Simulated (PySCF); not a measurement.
Precursor series Hf Cl-OCH3. All species are isolated molecules in the gas phase. One relaxed conformer stands for each flexible species; it need not be the lowest.

The HOMO–LUMO gap from two functionals at the same geometries (BP86-D3(BJ)/def2-SVP), both in PySCF: PBE-D3(BJ)/def2-TZVP and B3LYP-D3(BJ)/def2-TZVP. B3LYP has the VWN-RPA correlation part, as in Gaussian. 

```csv
species,PBE-D3(BJ)/def2-TZVP (eV)
0 of 4 Cl replaced by OCH3 ([Hf(Cl)4]),5.26
1 of 4 Cl replaced by OCH3,5.40
3 of 4 Cl replaced by OCH3,5.76
```

Problem. What does B3LYP-D3(BJ)/def2-TZVP give for each?

Solution. 
- 0 of 4 Cl replaced by OCH3 ([Hf(Cl)4]): 6.97
- 1 of 4 Cl replaced by OCH3: 7.20
- 3 of 4 Cl replaced by OCH3: 7.49
Over these rows, drawn at random from the members with no instability flagged (it was tested for open shells, ions and some series alone), PBE minus B3LYP-D3(BJ): mean -1.75 eV, from -1.80 eV to -1.70 eV.
